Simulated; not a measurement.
A set of 12 reactions (ligand exchange), with CCSD(T)/CBS values in kJ/mol:

| reaction | ΔE |
| --- | --- |
| `C[SiH2]C(F)BF` + `[SiH3]N[SiH3]` → `FBN([SiH3])[SiH3]` + `C[SiH2]CF` | -114.6 |
| `C=C=C(Cl)O[SiH3]` + `CNB[SiH3]` → `CN([SiH3])B[SiH3]` + `C=C=C(O)Cl` | 55.6 |
| `C#CC#[C][AlH2]` + `O[SiH2]O` → `O[SiH2][O][AlH2]` + `C#CC#C` | -92.8 |
| `ClBC[O][GeH3]` + `OB(O)O` → `OB(O)[O][GeH3]` + `OCBCl` | -14.6 |
| `[AlH2][SiH2][ZnH]` + H₂S → `[AlH2][SiH2]S` + `[ZnH2]` | -12.0 |
| `C[N](C)[GeH3]` + HBr → `[GeH3][Br]` + `CNC` | -78.0 |
| `[F][Na]` + HI → `[Na][I]` + H–F | -108.8 |
| `[SiH3][SiH]1[CH2][SbH]1` + `[OH][Al]([OH])[Cl]` → `[OH][Al]([Cl])[O][SiH3]` + `[CH2]1[SiH2][SbH]1` | -90.3 |
| `OBO[SiH2][SiH3]` + `BN` → `BN[SiH2][SiH3]` + `OBO` | 47.3 |
| `O[SiH](F)O[SiH2]Cl` + CH₃OH → `CO[SiH](F)O[SiH2]Cl` + H₂O | -0.1 |
| `B[Si]1(O)CN1` + `N[SiH]1CN1` → `BN[SiH]1CN1` + `O[SiH]1CN1` | -164.7 |
| `CCB(O)O[SiH3]` + H₂S → `CCB(O)S` + `O[SiH3]` | 66.2 |

Computed with an electronic-structure code on PBE0-D4/def2-TZVP structures; ΔE is electronic, products minus reactants. CCSD(T)/CBS adds triple-zeta CCSD(T) − MP2 to the extrapolated MP2 energy (def2 sets, frozen cores). This one scheme is used for every species. Functionals use def2-TZVPP. def2 core potentials past Kr. For Br, Ge, I, Na, Sb outer-core shells are correlated without core-valence functions, which leaves a few kJ/mol of doubt a bond. Scalar relativity is left out up to krypton. One conformer a species, not always the lowest.

Question: Give the mean, mean absolute and largest difference (level minus CCSD(T)/CBS, kJ/mol) for: PBE-D4, r2SCAN-D4, PBE0-D4, ωB97X-V, ωB97M-V, PBE, r2SCAN, CCSD/def2-TZVPP, CCSD(T)/def2-TZVPP, HF/def2-QZVPP, MP2/def2-QZVPP, HF/CBS(def2), MP2/CBS(def2), CCSD/CBS(def2). (Estimate.)

Answer: Computed: 
| level | mean | mean absolute | largest |
| --- | --- | --- | --- |
| PBE-D4 | 4.5 | 8.3 | 26.6 |
| r2SCAN-D4 | 1.4 | 3.3 | -7.4 |
| PBE0-D4 | 1.2 | 5.6 | 17.0 |
| ωB97X-V | 0.3 | 2.5 | -5.7 |
| ωB97M-V | -0.8 | 2.7 | -6.4 |
| PBE | 4.6 | 9.1 | 23.5 |
| r2SCAN | 1.4 | 3.8 | -9.1 |
| CCSD/def2-TZVPP | -0.5 | 2.2 | -6.8 |
| CCSD(T)/def2-TZVPP | 0.2 | 1.1 | 2.5 |
| HF/def2-QZVPP | -6.2 | 13.8 | -38.4 |
| MP2/def2-QZVPP | -2.0 | 2.6 | -6.7 |
| HF/CBS(def2) | -6.2 | 13.8 | -38.8 |
| MP2/CBS(def2) | -2.1 | 2.5 | -6.0 |
| CCSD/CBS(def2) | -0.7 | 1.9 | -5.7 |

The largest T1 diagnostic in the set is 0.016, for `[ZnH2]` (customary mark 0.02).

CCSD(T)/CBS is a level of theory with its own doubt, and the functionals carry their triple-zeta basis error, so these figures describe this set and don't rank the functionals.

Wall times of runs on species here (2 to 15 atoms): PBE-D4/def2-TZVPP single point (47 runs), 0.2 to 23 s each on 2 to 4 threads, plus one NVIDIA H100 GPU for 3 of the runs; wB97X-V/def2-TZVPP single point (47 runs), 0.4 to 54 s each on 2 to 4 threads, plus one NVIDIA H100 GPU for 3 of the runs; MP2/def2-QZVPP single point (31 runs), 4.3 to 46 s each on 2 to 4 threads, plus one NVIDIA H100 GPU for 3 of the runs; PBE0-D4/def2-TZVP vibrational analysis (39 runs), 0.8 s to 3.7 min each on 2 to 4 threads. They ran on various AMD EPYC, Arm Neoverse and Intel Xeon processors (where recorded). Some hosts and some GPUs were shared with other jobs. The program was a development build.
